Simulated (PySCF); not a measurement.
Can point charges reproduce the dipole moment of `C[Si](C)(CC#N)[SiH2]N`?

Coordinates (GFN2-xTB, Å) and charges (e) from the PBE0/pcSseg-1 density (PySCF):

| atom | x | y | z | Mulliken | IAO | Hirshfeld | ESP-fitted |
| --- | --- | --- | --- | --- | --- | --- | --- |
| C1 | -1.591 | -0.199 | 1.468 | -0.5917 | -0.7061 | -0.2146 | -0.6492 |
| Si2 | -0.325 | -0.463 | 0.060 | +0.5420 | +0.7832 | +0.3367 | +0.6794 |
| C3 | -0.673 | -2.174 | -0.718 | -0.6019 | -0.7041 | -0.2125 | -0.7841 |
| C4 | -0.856 | 0.803 | -1.324 | -0.4823 | -0.5664 | -0.1321 | -0.5281 |
| C5 | -0.600 | 2.130 | -0.886 | +0.0415 | +0.1486 | +0.0861 | +0.4199 |
| N6 | -0.360 | 3.177 | -0.486 | -0.2832 | -0.2880 | -0.2398 | -0.5095 |
| Si7 | 1.865 | -0.123 | 0.754 | +0.5687 | +0.6088 | +0.2779 | +0.4997 |
| N8 | 2.464 | 1.220 | -0.141 | -0.6372 | -0.8394 | -0.3208 | -1.0537 |
| H9 | -1.560 | 0.823 | 1.835 | +0.1539 | +0.1616 | +0.0414 | +0.1568 |
| H10 | -1.379 | -0.855 | 2.307 | +0.1420 | +0.1563 | +0.0418 | +0.1410 |
| H11 | -2.609 | -0.401 | 1.146 | +0.1393 | +0.1529 | +0.0422 | +0.1685 |
| H12 | -0.467 | -2.961 | 0.001 | +0.1418 | +0.1572 | +0.0423 | +0.1769 |
| H13 | -1.710 | -2.280 | -1.026 | +0.1392 | +0.1541 | +0.0435 | +0.2067 |
| H14 | -0.050 | -2.358 | -1.588 | +0.1410 | +0.1555 | +0.0417 | +0.1781 |
| H15 | -1.918 | 0.705 | -1.556 | +0.1868 | +0.1864 | +0.0670 | +0.1863 |
| H16 | -0.288 | 0.622 | -2.237 | +0.1892 | +0.1893 | +0.0653 | +0.1764 |
| H17 | 2.792 | -1.210 | 0.415 | -0.0934 | -0.1237 | -0.0845 | -0.1161 |
| H18 | 1.929 | 0.019 | 2.224 | -0.1067 | -0.1548 | -0.0954 | -0.1549 |
| H19 | 3.432 | 1.482 | -0.038 | +0.1962 | +0.2622 | +0.1194 | +0.4302 |
| H20 | 1.901 | 2.054 | -0.213 | +0.2148 | +0.2666 | +0.0946 | +0.3758 |

Question: Form Σ q r in debye for every column and set it beside the full dipole.

Answer: The full density gives (-0.48, -3.18, -0.53) D, 3.26 D in size; dipole vectors point from the negative to the positive end.

```json
{"scheme": "Mulliken", "μx": "1.16", "μy": "-4.32", "μz": "1.03", "size (D)": "4.59", "share of the full size (%)": "141", "angle to the full dipole (°)": "32"}
{"scheme": "IAO", "μx": "0.23", "μy": "-3.64", "μz": "0.50", "size (D)": "3.68", "share of the full size (%)": "113", "angle to the full dipole (°)": "21"}
{"scheme": "Hirshfeld", "μx": "-0.27", "μy": "-2.61", "μz": "-0.41", "size (D)": "2.65", "share of the full size (%)": "81", "angle to the full dipole (°)": "3"}
{"scheme": "ESP-fitted", "μx": "-0.51", "μy": "-3.18", "μz": "-0.53", "size (D)": "3.27", "share of the full size (%)": "100", "angle to the full dipole (°)": "0"}
```

Question: Which set comes closest?

Answer: Length of the difference vector: ESP-fitted 0.03 D, Hirshfeld 0.63 D, IAO 1.33 D, Mulliken 2.54 D. Closest: ESP-fitted. The schemes that divide the density aren't constrained to reproduce the dipole.

Question: What is left for the Hirshfeld atoms' own dipoles?

Answer: The Hirshfeld atoms' densities add up to the full density, so μ = Σ q r + Σ (atomic dipoles). The atomic dipoles sum to (-0.48, -3.18, -0.53) − (-0.27, -2.61, -0.41) = (-0.21, -0.57, -0.12) D, 0.63 D in size.

Question: With the origin at the mean of the coordinates, (0.000, 0.001, 0.000) Å, which are the largest single terms, by size, of the IAO dipole along the direction of the full one?

Answer: C3 -7.90, N8 +6.16, N6 +4.11, H20 -2.88, H19 -2.45 D; all 20 atoms together +3.44 D. The single terms depend on the origin, their sum doesn't.

Question: Give the size of the full dipole in other units.

Answer: 3.26 D = 1.284 au = 0.680 e·Å = 10.89 × 10⁻³⁰ C·m.

One conformer (not necessarily the lowest) at the GFN2-xTB geometry, without solvent, vibrations or thermal averaging.

The values belong to the conformer `[CH3:1][Si:2]([CH3:3])([CH2:4][C:5]#[N:6])[SiH2:7][NH2:8]`: C1–Si2–C4–C5 69°, C1–Si2–Si7–N8 -117°, H–N8–Si7–Si2 -175°, H–N8–Si7–Si2 47°.

Run time: the PBE0/pcSseg-1 NMR shielding run behind this (20 atoms in its input) needed 72 s of wall time on one thread of Arm Neoverse N1, with a peak memory of 0.95 GiB. The host was shared with other jobs.
